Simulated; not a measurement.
Species: Md+. Configuration: [Rn] 5f13 7s1. Calculated with a radial shooting solver on a logarithmic mesh with Libxc functionals: scalar-relativistic Kohn-Sham, Slater X-alpha with alpha = 0.57, spin-polarised, spherical densities, point nucleus; open shells are filled with parallel spins first (spin-orbit coupling, left out, can overturn this in heavy ions).

Normalised radial functions P(r) = r R(r), r in bohr:

r         6s down    7s up  7s down
0.001771   0.1233   0.0366   0.0376
0.002862   0.1448   0.0429   0.0441
0.004625   0.1494   0.0443   0.0455
0.007474   0.1148   0.0340   0.0350
0.01208    0.0167   0.0049   0.0051
0.01952   -0.1337  -0.0397  -0.0408
0.0313    -0.2204  -0.0653  -0.0672
0.05058   -0.0485  -0.0143  -0.0147
0.08174    0.2823   0.0837   0.0861
0.1321     0.0752   0.0217   0.0223
0.2135    -0.4245  -0.1254  -0.1289
0.3422     0.2426   0.0757   0.0779
0.5531     0.4122   0.1082   0.1109
0.8938    -0.8773  -0.2609  -0.2682
1.444     -0.8824  -0.0282  -0.0265
2.334     -0.2171   0.5086   0.5202
3.742     -0.0136   0.5565   0.5469
6.048     -0.0001   0.2081   0.2103
9.774     0.0000   0.0203   0.0253

6s down: eigenvalue -65.815 eV, 5 radial nodes at r = 0.0128, 0.0541, 0.140, 0.306, 0.650 bohr, <r> = 1.23 bohr, 90 % of the charge inside 1.76 bohr. 7s up: eigenvalue -8.972 eV, 6 radial nodes at r = 0.0128, 0.0541, 0.140, 0.304, 0.634, 1.48 bohr, <r> = 3.54 bohr, 90 % of the charge inside 5.16 bohr. 7s down (empty): eigenvalue -7.684 eV, 6 radial nodes at r = 0.0128, 0.0541, 0.140, 0.304, 0.634, 1.48 bohr, <r> = 3.53 bohr, 90 % of the charge inside 5.19 bohr.

Cost: the run behind this took 0.52 s (wall time) on one thread (processor not recorded).
